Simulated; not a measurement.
`[AlH2][S][SnH3]` + `BC1CC1` → `B[C]1([AlH2])CC1` + `[SH][SnH3]`  (formal exchange of groups at the Al–S bond)

Isolated molecules relaxed with PBE0-D4/def2-TZVP; ΔE leaves out vibrations. CCSD(T)/CBS is the MP2 limit (def2-TZVPP, def2-QZVPP) plus CCSD(T) − MP2 in def2-TZVPP, frozen cores. Functionals use def2-TZVPP. B3LYP here is the variant with VWN-RPA as its local correlation; programs differ in this. Elements past krypton have def2 core potentials. For Sn outer-core shells are correlated without core-valence functions, which leaves a few kJ/mol of doubt a bond.

(1) Is it downhill or uphill in electronic energy at CCSD(T)/CBS, and by how much? (An estimate is asked.)

(2) What do these levels give: B3LYP-D4, ωB97X-V, PBE, r2SCAN, MP2/def2-TZVPP, MP2/CBS(def2)? (An estimate is asked.)

Largest T1 diagnostic among the species: 0.013.

Answers

(1) Computed: Uphill: ΔE = +31.2 kcal/mol.

(2) The program gave: B3LYP-D4 30.7, ωB97X-V 30.9, PBE 30.8, r2SCAN 31.9, MP2/def2-TZVPP 30.7, MP2/CBS(def2) 31.4 kcal/mol.

In def2-TZVPP, CCSD(T) changes the Hartree–Fock value by −2.8 kcal/mol (the triples alone add −0.3 kcal/mol) and MP2 changes it by −2.6 kcal/mol. From PBE to PBE0 (25 % exact exchange), in def2-TZVPP and without D4, ΔE moves by +0.8 kcal/mol.

Wall-clock times of runs on species here (6 to 13 atoms): PBE0-D4/def2-TZVPP single point (4 runs), 1 to 4.5 s each on 2 to 4 threads; PBE0-D4/def2-TZVP vibrational analysis (3 runs), 25 s to 2.6 min each on 2 threads. The processor was Arm Neoverse V1 (where recorded). Some hosts were shared, so the times are rough. The program was a development build.
